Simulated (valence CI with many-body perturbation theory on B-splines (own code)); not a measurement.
**Questions on Rg⁴⁸⁺**

Method: valence CI with perturbative core correlation (CI+MBPT): three valence electrons over a frozen Dirac-Fock core [Kr] 4d10 4f14, a basis of 11 s, 11 p, 9 d, 7 f, 5 g, 2 h, 1 i functions for each j, with the one-electron correlation potential Σ1 (screened to all orders), the two-electron term Σ2, the three-electron term Σ3, Breit, model QED; selected single and double excitations, second order for the rest (own B-spline code, finite nucleus).

The last digits are not significant, and no measured levels were compared; by estimate large intervals hold to a few tenths of a per cent, small ones and those within an open d or f shell to about a per cent. The list stops below the first excitations out of the core. The start configuration was taken from a lighter ion of the sequence.

Levels are named by their leading jj configuration (3d3/2^4 stands for four electrons in 3d with j = 3/2), which in mixed levels can hold well under half, so a name can repeat and another be missing.

Rates and lifetimes use the calculated energies. Strong lines usually hold to 10 to 20 %, long lifetimes can be off by a factor of two.

(1) What is the ground level?

(2) What is the ionisation energy?

(3) Among levels below 27.833 Ry, which E1 lines absorb most strongly from the ground level?

(4) Where does the other parity begin?

(5) How well does LS coupling describe the low levels?

## Answers

(1) (5s^2 5p1/2) J=1/2, composition 100 % 5s2 5p 2P°, g = 0.658.

(2) 2268.6 eV.

(3) to (5s 5p1/2 5p3/2) J=3/2 at 3.319 nm, f = 0.952; to (5s 5p1/2 5p3/2) J=1/2 at 3.314 nm, f = 0.696; to (5s 5p1/2^2) J=1/2 at 11.19 nm, f = 0.124.

(4) At (5s 5p1/2^2) J=1/2, 8.146 Ry.

(5) Among the lowest 7 levels the leading LS term, summed over configurations, holds 75 % on average. For single configurations the figures are 75 % in LS and 99 % in jj coupling. Terms mix most in the J = 1/2 level at 8.146 Ry, where the leading one holds 49 %.

The calculation behind this needed 78 s (wall time) on one thread of Arm Neoverse V2. The host was shared, so the time is rough.
